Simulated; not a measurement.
Results of a calculation; reference values are marked as such.
Task: Species: Cf. Configuration: [Rn] 5f10 7s1 7p1 (not the ground configuration). Code: a radial shooting solver on a logarithmic mesh with Libxc functionals. Model: Dirac Kohn-Sham, PBEsol, spin-unpolarised, spherical densities, finite nucleus; open shells fill j = l - 1/2 first; Fermi nuclear charge, rms radius 5.84 fm (estimated from 0.836 A^(1/3) + 0.57 fm). Some entries of the table are withheld. Estimate them.

orbital,occ.,eigenvalue (hartree),<r> (bohr),r(max) (bohr)
1s1/2,2,-4963.572,0.01241,0.007216
2s1/2,2,-950.0354,0.05118,0.04399
2p1/2,2,-919.5070,0.04101,0.03075
2p3/2,4,-726.0913,0.05209,0.04050
3s1/2,2,-244.5768,0.1337,0.1246
3p1/2,2,(1),0.1250,0.1148
3p3/2,4,(2),0.1448,0.1340
3d3/2,4,-162.4313,0.1244,0.1025
3d5/2,6,-153.5906,0.1301,0.1075
4s1/2,2,-64.52418,0.2888,0.2765
4p1/2,2,-57.91415,0.2859,0.2716
4p3/2,4,-45.72895,0.3241,0.3082
4d3/2,4,-35.22815,0.3183,0.2949
4d5/2,6,-33.04061,0.3294,0.3051
4f5/2,6,(3),0.3132,0.2556
4f7/2,8,(4),0.3185,0.2599
5s1/2,2,-14.70388,0.5901,0.5648
5p1/2,2,-12.00259,0.6088,0.5770
5p3/2,4,-8.90043,0.6897,0.6505
5d3/2,4,-4.93447,0.7583,0.6916
5d5/2,6,-4.47379,0.7864,0.7149
6s1/2,2,-2.09508,1.307,1.190
6p1/2,2,-1.30150,1.461,1.292
6p3/2,4,-0.82697,1.740,1.509
5f5/2,6,-0.21965,1.181,0.8648
7s1/2,1,-0.17447,3.855,3.238
5f7/2,4,-0.16056,1.234,0.8834
7p1/2,1,-0.07031,(5),4.289
7p3/2,0,-0.04644,(6),5.140

Result: 
(1) 3p1/2 eigenvalue (hartree): -230.3245
(2) 3p3/2 eigenvalue (hartree): -185.0277
(3) 4f5/2 eigenvalue (hartree): -19.20127
(4) 4f7/2 eigenvalue (hartree): -18.60172
(5) 7p1/2 <r> (bohr): 5.195
(6) 7p3/2 <r> (bohr): 6.226

Timing: the calculation behind this took 0.21 s on one thread (processor not recorded).
